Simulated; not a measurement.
Values are calculated unless marked as measured or tabulated.
Problem. All-electron atom: U3+ in [Rn] 5f3. Level of theory: Dirac Kohn-Sham, PBE, spin-unpolarised, spherical densities, point nucleus; open shells are shared between the two j in proportion to 2j + 1 (a radial shooting solver on a logarithmic mesh with Libxc functionals). Some entries of the table are withheld. Estimate them.

| orbital | occ. | eigenvalue (eV) | r(max) (bohr) | <r^2> (bohr^2) |
|---|---|---|---|---|
| 1s1/2 | 2 | -115858.0 | 0.008110 | 0.0002613 |
| 2s1/2 | 2 | -21654.77 | 0.04851 | 0.003852 |
| 2p1/2 | 2 | -20875.62 | 0.03464 | 0.002656 |
| 2p3/2 | 4 | -17045.77 | 0.04358 | 0.003822 |
| 3s1/2 | 2 | -5482.699 | 0.1369 | 0.02492 |
| 3p1/2 | 2 | -5129.930 | 0.1268 | (1) |
| 3p3/2 | 4 | -4247.437 | 0.1446 | (2) |
| 3d3/2 | 4 | -3691.435 | 0.1112 | 0.02141 |
| 3d5/2 | 6 | -3512.513 | 0.1159 | 0.02304 |
| 4s1/2 | 2 | -1413.697 | 0.3049 | 0.1157 |
| 4p1/2 | 2 | -1255.008 | 0.3009 | 0.1155 |
| 4p3/2 | 4 | -1024.956 | 0.3354 | 0.1430 |
| 4d3/2 | 4 | -773.0017 | 0.3232 | 0.1425 |
| 4d5/2 | 6 | -730.7214 | 0.3331 | 0.1513 |
| 4f5/2 | 6 | -399.6920 | 0.2835 | 0.1453 |
| 4f7/2 | 8 | -388.6791 | 0.2878 | 0.1496 |
| 5s1/2 | 2 | -331.3503 | 0.6341 | 0.4984 |
| 5p1/2 | 2 | -269.8877 | 0.6528 | 0.5424 |
| 5p3/2 | 4 | -215.5334 | 0.7247 | 0.6725 |
| 5d3/2 | 4 | -125.8373 | 0.7840 | 0.8563 |
| 5d5/2 | 6 | -117.7848 | 0.8076 | 0.9128 |
| 6s1/2 | 2 | -70.1432 | 1.351 | 2.404 |
| 6p1/2 | 2 | -52.2930 | 1.474 | (3) |
| 6p3/2 | 4 | -43.1377 | 1.661 | (4) |
| 5f5/2 | 1.28571 | -26.0127 | 1.051 | 2.374 |
| 5f7/2 | 1.71429 | -25.1376 | 1.071 | 2.495 |
| 6d3/2 | 0 | -22.6901 | 2.159 | 7.116 |
| 6d5/2 | 0 | -21.8703 | 2.235 | 7.594 |
| 7s1/2 | 0 | -21.7981 | 3.072 | 11.97 |

Solution. 
(1) 3p1/2 <r^2> (bohr^2): 0.02240
(2) 3p3/2 <r^2> (bohr^2): 0.02853
(3) 6p1/2 <r^2> (bohr^2): 2.984
(4) 6p3/2 <r^2> (bohr^2): 3.813

Timing: the run behind this took 0.3 s of wall time on one thread (processor not recorded).
